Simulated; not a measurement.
Z-matrix (Å, degrees):
```
Si
O 1 1.6673
Si 2 1.6570 1 148.02
O 3 1.6615 2 110.03 1 -59.94
Si 4 1.6600 3 147.76 2 61.33
O 5 1.6604 4 109.97 3 -61.31
O 5 1.6609 4 109.86 3 59.68
Si 7 1.6604 5 147.78 4 -60.67
O 8 1.6604 7 109.87 5 -59.94
O 8 1.6604 7 109.86 5 61.02
Si 9 1.6609 8 147.75 7 60.03
O 11 1.6599 9 109.86 8 60.45
O 11 1.6604 12 109.97 9 120.99
Si 10 1.6611 8 147.32 7 -60.37
O 14 1.6601 10 109.81 8 60.44
O 14 1.6601 15 110.02 3 59.53
Si 12 1.6614 11 147.92 13 61.39
O 17 1.6571 12 110.04 11 -61.39
Si 6 1.6616 5 147.07 4 59.64
O 19 1.6563 6 110.00 5 -59.09
H 8 1.4799 7 109.08 5 -179.47
H 11 1.4800 12 109.10 17 -179.08
H 5 1.4800 4 109.09 3 179.15
H 14 1.4800 15 109.08 3 179.14
H 17 1.4805 18 109.18 1 179.22
H 3 1.4805 2 109.19 1 -179.45
H 19 1.4806 20 109.27 1 179.79
C 1 1.8550 2 110.45 3 177.84
H 28 1.1143 1 107.60 2 59.58
C 28 1.5443 29 109.10 1 -124.54
H 30 1.1081 28 113.02 29 48.47
H 30 1.1117 31 107.01 28 -120.08
C 28 1.5446 29 109.18 30 -110.96
H 33 1.1081 28 112.95 29 -47.85
H 33 1.1114 34 106.98 28 119.93
C 30 1.5461 31 113.41 32 -121.68
H 36 1.1083 30 111.76 31 87.89
H 36 1.1092 37 106.46 30 120.02
C 33 1.5477 34 113.40 35 121.60
H 39 1.1083 33 111.55 34 -90.12
H 39 1.1090 40 106.42 33 -120.18
```
Charge 0, multiplicity 1.

Q: Estimate the total energy, LUMO, HOMO–LUMO gap, dipole moment and HOMO that PBE0-D3(BJ)/def2-SVP // PBE-D3(BJ)/def2-SVP returns for this input.

A: 
```json
{
 "total_energy": "-3416.3747 Ha",
 "LUMO": "0.55 eV",
 "HOMO–LUMO gap": "9.18 eV",
 "dipole_moment": "0.272 e·Å",
 "HOMO": "-8.63 eV"
}
```
